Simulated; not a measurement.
A set of 12 reactions (group exchange), with CCSD(T)/CBS values in kJ/mol:

| reaction | ΔE |
| --- | --- |
| `[F][GaH][B](S)Cl` + `C=CCl` → `C=CB(S)Cl` + `[F][GaH][Cl]` | -196.2 |
| `CCCCC(=O)CCCC` + `CCCl` → `CCCCCCl` + `CCCCC(C)=O` | -1.4 |
| `CC(=O)C(C)(C)C(C)(C)C` + `CC` → `CCC(C)(C)C(C)(C)C` + `CC=O` | 31.2 |
| `OBCOB(F)F` + `BC` → `BCBO` + `COB(F)F` | -4.9 |
| `COC(C)N` + `[F][GeH]` → `[CH3][Ge][F]` + `COCN` | -36.1 |
| `CO[SiH2]CCl` + `O=C[SiH2]F` → `CO[SiH2][SiH2]F` + `O=CCCl` | 8.2 |
| `C=[C](O)[GaH][CH3]` + SiH₄ → `C=C(O)[SiH3]` + `[CH3][GaH2]` | 18.5 |
| `C[CH2][Al]([F])[Cl]` + CH₄ → `C[CH2][Al]([CH3])[F]` + HCl | 172.6 |
| `[OH][Ge][N]([SiH3])[SiH3]` + `CSC` → `C[S][Ge][OH]` + `CN([SiH3])[SiH3]` | 14.5 |
| `B/N=C(/C)Cl` + `C=C(F)CF` → `C/C=C(\F)CF` + `B/N=C\Cl` | 18.8 |
| `CCSC(C)(C)C` + `[Cl][GeH2][SeH]` → `[CH3][GeH]([Cl])[SeH]` + `CSC(C)(C)C` | -49.5 |
| `O=C[SiH2][SnH2][OH]` + Br₂ → `O=C[SiH2]Br` + `[OH][SnH2][Br]` | -268.0 |

Program: an electronic-structure code. Geometries: PBE0-D4/def2-TZVP. ΔE: electronic, gas phase. CCSD(T)/CBS is the MP2 limit (def2-TZVPP, def2-QZVPP) plus CCSD(T) − MP2 in def2-TZVPP, frozen cores. This one scheme is used for every species. Double bonds are as drawn, so ΔE can hold a change between cis and trans. DFT in def2-TZVPP. B3LYP here is the variant with VWN-RPA as its local correlation; programs differ in this. def2 core potentials past Kr. For Br, Ga, Ge, Se, Sn outer-core shells are correlated without core-valence functions, which leaves a few kJ/mol of doubt a bond. Scalar relativity is left out up to krypton. Each species was taken in one conformer, which may not be the lowest.

Q: Give the mean, mean absolute and largest difference (level minus CCSD(T)/CBS, kJ/mol) for: r2SCAN-D4, PBE0-D4, ωB97X-V, B2PLYP, r2SCAN, PBE0, B3LYP, HF/def2-TZVPP, MP2/def2-TZVPP, SCS-MP2/def2-TZVPP, CCSD/def2-TZVPP, CCSD(T)/def2-TZVPP, HF/CBS(def2), CCSD/CBS(def2). (An estimate is asked.)

A: the program gave:
| level | mean | mean absolute | largest |
| --- | --- | --- | --- |
| r2SCAN-D4 | -0.9 | 2.9 | -7.8 |
| PBE0-D4 | -0.8 | 4.8 | 13.6 |
| ωB97X-V | 0.0 | 2.8 | -6.2 |
| B2PLYP | -0.8 | 1.9 | -5.6 |
| r2SCAN | -1.3 | 3.1 | -8.1 |
| PBE0 | -1.9 | 5.0 | -14.4 |
| B3LYP | -0.7 | 4.1 | 13.6 |
| HF/def2-TZVPP | -4.8 | 10.0 | -35.8 |
| MP2/def2-TZVPP | -1.4 | 3.7 | -13.5 |
| SCS-MP2/def2-TZVPP | -0.7 | 2.5 | -9.2 |
| CCSD/def2-TZVPP | -0.8 | 1.7 | -7.7 |
| CCSD(T)/def2-TZVPP | 0.1 | 1.6 | 4.8 |
| HF/CBS(def2) | -4.7 | 9.9 | -36.3 |
| CCSD/CBS(def2) | -0.9 | 1.4 | -4.6 |

The largest T1 diagnostic in the set is 0.015, for `O=C[SiH2][SnH2][OH]` (customary mark 0.02).

CCSD(T)/CBS is a level of theory with its own doubt, and the functionals carry their triple-zeta basis error, so these figures describe this set and don't rank the functionals.

Wall-clock times of runs on species here (2 to 29 atoms): PBE0-D4/def2-TZVPP single point (48 runs), 0.2 to 8.5 s each on 2 to 4 threads, plus one NVIDIA H100 GPU for 7 of the runs; wB97X-V/def2-TZVPP single point (48 runs), 0.6 to 13 s each on 2 to 4 threads, plus one NVIDIA H100 GPU for 7 of the runs; PBE0-D4/def2-TZVP relaxation (48 runs), 0.65 s to 3.1 min each on 2 to 4 threads, plus one NVIDIA H100 GPU for 8 of the runs; PBE0-D4/def2-TZVP vibrational analysis (38 runs), 1.5 s to 4.8 min each on 2 to 4 threads. They ran on various AMD EPYC, Arm Neoverse and Intel Xeon processors (where recorded). Some hosts and some GPUs were shared, so the times are rough. The program was a development build.
